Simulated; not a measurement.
Trial structure: BH4, start shape: tetrahedral.

```xyz
5

B      0.0000     0.0000     0.0000
H      0.0000     0.0000     1.1725
H      1.1055     0.0000    -0.3908
H     -0.5527     0.9574    -0.3908
H     -0.5527    -0.9574    -0.3908
```
Charge 0, spin multiplicity 2.

Q: What does the optimisation end at, by frozen-core MP2/6-31G*, unrestricted?

A: After 20 energy evaluations the energy has fallen by 28.6 kcal/mol and it ends as a complex of BH3 + H (closest contact B1···H2 3.2 Å), SMILES B.[H]. Against the intended bonding: No longer counted as bonds: B1–H2 (1.17 → 3.22 Å). The end point (C3v): minimum of the loosely bound pieces.

Final geometry:
```xyz
5

B      0.0005     0.0000    -0.6428
H     -0.0019     0.0000     2.5754
H      1.1921     0.0000    -0.6447
H     -0.5953     1.0319    -0.6439
H     -0.5953    -1.0319    -0.6439
```

Another start of this set ends 6.62 kcal/mol lower at this level (four-coordinate with largest angles of 128° and 113°; C2v). At the end point <S²> of the reference = 0.75. Which piece holds the spin is not read from the run. Distances between the pieces and their soft modes are only loosely converged. Bonds are judged by distance (1.2 times the sum of covalent radii, 1.32 for bridging hydrogen, 1.5 where pieces are held stiffly; atoms across a flat four-ring of two O, N, S or halogen bridges, and doubly bridged s-block atoms, are not joined).
